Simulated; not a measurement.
Values are calculated unless marked as measured or tabulated.
Species: Zn. Configuration: [Ar] 3d10 4s2.

Level of theory: scalar-relativistic Kohn-Sham, LDA (Slater exchange, Perdew-Zunger correlation), spin-polarised, spherical densities, point nucleus (a radial shooting solver on a logarithmic mesh with Libxc functionals).

Energy parts (eV):
part                       energy
total                  -48798.621
kinetic                 49555.882
electron-nucleus      -117667.743
Hartree                 21184.347
exchange-correlation    -1871.107

Orbitals (lengths in bohr, moments of r in powers of bohr; r(max) is where P^2 peaks; r(90%) holds 90 % of the orbital's charge):
orbital  occ.  eigenvalue (eV)      <r>   <1/r>  r(90%)   r(max)
1s          2        -9507.229  0.05038   30.18  0.0900  0.03296
2s          2        -1156.182   0.2266   6.574   0.351   0.1896
2p          6        -1003.464   0.1985   6.457   0.324   0.1521
3s          2        -128.6248   0.6823   2.088    1.02   0.5886
3p          6         -83.2607   0.7141   1.936    1.10   0.5919
3d         10         -10.4220   0.9120   1.511    1.61   0.5635
4s          2          -6.2257    2.630  0.4968    4.07    2.078
4p          0          -1.2341    4.147  0.3172    6.74    3.029

The highest occupied level is 4s at -6.226 eV. The density falls to 0.001 e/bohr^3 at r = 4.17 bohr.

Timing: the run behind this took 0.18 s of wall time on one thread (processor not recorded).
